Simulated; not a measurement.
At II, configuration [Hg] 6p2 6d2 (not the ground configuration). Method: Dirac Kohn-Sham, PBEsol, spin-unpolarised, spherical densities, finite nucleus; open shells fill j = l - 1/2 first; Fermi nuclear charge, rms radius 5.5391 fm; computed with a radial shooting solver on a logarithmic mesh with Libxc functionals.

Unscreened Slater integrals over Kohn-Sham orbitals (eV). Large and small components are both included. Empty in this configuration: 6p3/2.

\begin{tabular}{lr}
integral & value \\ \hline
F0(6d3/2,6d3/2) & 6.1946 \\
F2(6d3/2,6d3/2) & 3.2791 \\
F0(6d3/2,6p1/2) & 7.5179 \\
G1(6d3/2,6p1/2) & 2.7464 \\
F0(6d3/2,6s1/2) & 7.6862 \\
G2(6d3/2,6s1/2) & 1.4150 \\
F0(6d3/2,5d5/2) & 8.0182 \\
F2(6d3/2,5d5/2) & 1.4654 \\
G2(6d3/2,5d5/2) & 0.33190 \\
G4(6d3/2,5d5/2) & 0.27815 \\
F0(6d3/2,6p3/2) & 7.3527 \\
F2(6d3/2,6p3/2) & 3.3086 \\
G1(6d3/2,6p3/2) & 3.4840 \\
G3(6d3/2,6p3/2) & 2.1647 \\
F0(6p1/2,6p1/2) & 11.204 \\
F0(6p1/2,6s1/2) & 11.977 \\
G1(6p1/2,6s1/2) & 8.0730 \\
F0(6p1/2,5d5/2) & 13.579 \\
G3(6p1/2,5d5/2) & 1.7795 \\
F0(6p1/2,6p3/2) & 10.530 \\
G2(6p1/2,6p3/2) & 5.5217 \\
F0(6s1/2,6s1/2) & 12.988 \\
F0(6s1/2,5d5/2) & 15.295 \\
G2(6s1/2,5d5/2) & 3.1134 \\
F0(6s1/2,6p3/2) & 11.128 \\
G1(6s1/2,6p3/2) & 6.5835 \\
F0(5d5/2,5d5/2) & 21.630 \\
F2(5d5/2,5d5/2) & 11.396 \\
F4(5d5/2,5d5/2) & 7.6703 \\
F0(5d5/2,6p3/2) & 12.303 \\
F2(5d5/2,6p3/2) & 3.8861 \\
G1(5d5/2,6p3/2) & 1.3050 \\
G3(5d5/2,6p3/2) & 1.1766 \\
F0(6p3/2,6p3/2) & 9.9914 \\
F2(6p3/2,6p3/2) & 5.4387 \\
\end{tabular}

Run time: the calculation behind this took 0.21 s of wall time on one thread (processor not recorded).
